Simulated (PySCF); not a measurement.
C₅H₆, charge +1, doublet, geometry from GFN2-xTB (a state made from the parent by changing its charge; the spin is typed, not shown lowest). Base run: TPSS/STO-3G (PySCF).

Here is a job for PySCF.
```python
from pyscf import gto, scf, dft

mol = gto.Mole()
mol.atom = '''
    C    -0.98790887    0.71868394   -0.17988334
    C     0.34059255    1.13588000   -0.13658648
    C     1.21963298   -0.02978501    0.09899907
    C     0.25863393   -1.15051388    0.18522641
    C    -1.03765990   -0.66921693    0.01546550
    H    -1.84043208    1.35716711   -0.33774019
    H     0.69208927    2.14820718   -0.25459189
    H     1.82671568    0.07629131    1.00725328
    H     1.95930614   -0.16875085   -0.69993736
    H     0.53700300   -2.17822320    0.35435878
    H    -1.93442621   -1.26498019    0.03133043
'''
mol.basis = 'sto-3g'
mol.charge = 1
mol.spin = 1
mol.verbose = 4
mol.symmetry = True
mol.build()

mf = dft.UKS(mol)
mf.xc = 'tpss'
mf.kernel()
mf.analyze()
```

Variants of this job, named by their change:

```
change                                                  ΔE vs base (mEh)  point group used  SCF cycles        outcome
------------------------------------------------------  ----------------  ----------------  ----------  -------------
base                                                               0.000               C2v          10      converged
irrep_nelec = A1:(9, 9) A2:(0, 0) B1:(3, 2) B2:(6, 6)              155.4               C2v           9      converged
irrep_nelec = A1:(8, 9) A2:(1, 0) B1:(2, 2) B2:(7, 6)              623.1               C2v          10      converged
irrep_nelec = A1:(8, 9) A2:(1, 0) B1:(3, 2) B2:(6, 6)                  -                 -          50  not converged
irrep_nelec = A1:(10, 9) A2:(1, 0) B1:(2, 2) B2:(5, 6)             626.8               C2v          11      converged
symmetry = off                                                     0.000                C1          11      converged
symmetry_subgroup = Cs                                             0.000                Cs          11      converged
symmetry_subgroup = C2                                             0.000                C2          10      converged
```

Open shells are given as the SCF converged; they aren't shown to be the lowest states, and a large step between rows can be another state.
